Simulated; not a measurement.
Species: Sg+. Configuration: [Rn] 5f14 6d2.75 7s2 7d0.25 (fractional occupations, a model configuration).

Calculated with a radial shooting solver on a logarithmic mesh with Libxc functionals: scalar-relativistic Kohn-Sham, RPBE, spin-polarised, spherical densities, point nucleus; open shells are filled with parallel spins first (spin-orbit coupling, left out, can overturn this in heavy ions).

Energy parts (eV):
total: -1103015.13
kinetic: 1412637.89
electron-nucleus: -2897218.54
Hartree: 398330.80
exchange-correlation: -16765.27

Orbitals (lengths in bohr, moments of r in powers of bohr; r(90%) holds 90 % of the orbital's charge):
| orbital | occ. | eigenvalue (eV) | r(90%) |
|---|---|---|---|
| 1s down | 1 | -166550.7 | 0.0204 |
| 1s up | 1 | -166550.7 | 0.0204 |
| 2s up | 1 | -33023.96 | 0.0716 |
| 2s down | 1 | -33023.90 | 0.0716 |
| 2p up | 3 | -25607.86 | 0.0734 |
| 2p down | 3 | -25607.81 | 0.0734 |
| 3s up | 1 | -8710.027 | 0.174 |
| 3s down | 1 | -8710.011 | 0.174 |
| 3p up | 3 | -6717.048 | 0.189 |
| 3p down | 3 | -6717.033 | 0.189 |
| 3d up | 5 | -5389.169 | 0.179 |
| 3d down | 5 | -5389.132 | 0.179 |
| 4s up | 1 | -2410.721 | 0.361 |
| 4s down | 1 | -2410.676 | 0.361 |
| 4p up | 3 | -1765.618 | 0.403 |
| 4p down | 3 | -1765.578 | 0.403 |
| 4d up | 5 | -1259.509 | 0.425 |
| 4d down | 5 | -1259.459 | 0.425 |
| 4f up | 7 | -768.1133 | 0.421 |
| 4f down | 7 | -768.0672 | 0.421 |
| 5s up | 1 | -592.7228 | 0.710 |
| 5s down | 1 | -592.6071 | 0.710 |
| 5p up | 3 | -382.5504 | 0.821 |
| 5p down | 3 | -382.4582 | 0.821 |
| 5d up | 5 | -203.8515 | 0.957 |
| 5d down | 5 | -203.7697 | 0.957 |
| 6s up | 1 | -102.1328 | 1.53 |
| 6s down | 1 | -101.5472 | 1.52 |
| 6p up | 3 | -51.3013 | 1.97 |
| 6p down | 3 | -50.0320 | 1.95 |
| 5f up | 7 | -40.4229 | 1.34 |
| 5f down | 7 | -40.1285 | 1.32 |
| 7s up | 1 | -15.8271 | 3.91 |
| 7s down | 1 | -14.2350 | 4.05 |
| 6d up | 2.75 | -13.7349 | 3.20 |
| 6d down | 0 | -11.9146 | 3.30 |
| 7d up | 0.25 | -2.9537 | 11.0 |

The highest occupied level is 7d up at -2.954 eV. The configuration is held as typed, so some empty levels lie below it. Spin moment in Bohr magnetons: 3. The density falls to 0.001 e/bohr^3 at r = 4.43 bohr. Summed over all electrons, <r^2> = 85.26 bohr^2, which gives a Langevin (diamagnetic) susceptibility term of -67.5 x 10^-6 cm^3/mol.

Timing: the run behind this took 0.51 s (wall time) on one thread (processor not recorded).
